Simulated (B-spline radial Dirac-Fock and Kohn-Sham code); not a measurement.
**Core-hole lifetimes of Bk³⁺**

System: berkelium as Bk³⁺, [Rn] 5f8, inside a Watson sphere of charge -3 and radius 2.7 Å (a model of the Madelung potential; inside it an electron's potential energy is raised by 16.0 eV).

Method: one-electron (LDA, Dirac) transition rates at Dirac-Fock energies. Computed with an atomic code on a B-spline grid.

Partial widths are in eV. Coster-Kronig decay leaves a hole in the same principal shell; its rates are the weakest part of the model, often 1.5 to 2.5 times too large and more for N holes. Holes without an open Auger channel, or with an unreliable SCF state, are not listed.

```
      hole  radiative  Auger  Coster-Kronig  total  fluorescence yield  lifetime (fs)
    K (1s)        112   2.26              0    115               0.980        0.00575
   L1 (2s)       3.23   2.32           11.5   17.0               0.190         0.0387
L2 (2p1/2)       5.52   3.14           2.51   11.2                   ?              ?
L3 (2p3/2)       4.58   4.87              0   9.45               0.485         0.0696
   M1 (3s)      0.161   1.78           18.2   20.2             0.00799         0.0327
M2 (3p1/2)      0.171   1.88           13.5   15.6              0.0110         0.0422
M3 (3p3/2)      0.193   2.74           8.67   11.6              0.0166         0.0568
M4 (3d3/2)      0.259   3.77          0.378   4.40              0.0588          0.149
M5 (3d5/2)      0.238   4.05              0   4.29              0.0554          0.153
   N1 (4s)     0.0104  0.536           14.8   15.4            0.000674         0.0428
N2 (4p1/2)     0.0125  0.578           11.6   12.2             0.00102         0.0538
N3 (4p3/2)    0.00863  0.663           8.73   9.40            0.000918         0.0700
N4 (4d3/2)    0.00589  0.791           5.21   6.01            0.000980          0.110
N5 (4d5/2)    0.00453  0.905           5.61   6.52            0.000694          0.101
N6 (4f5/2)   0.000201  0.555              0  0.555            0.000361           1.19
N7 (4f7/2)   0.000179  0.634              0  0.634            0.000282           1.04
```

Q: What are the fluorescence yield and the lifetime of the L2 (2p1/2) hole?

A: The yield is the radiative width over the total, 0.494, and the lifetime is ħ/Γ = 0.0589 fs.
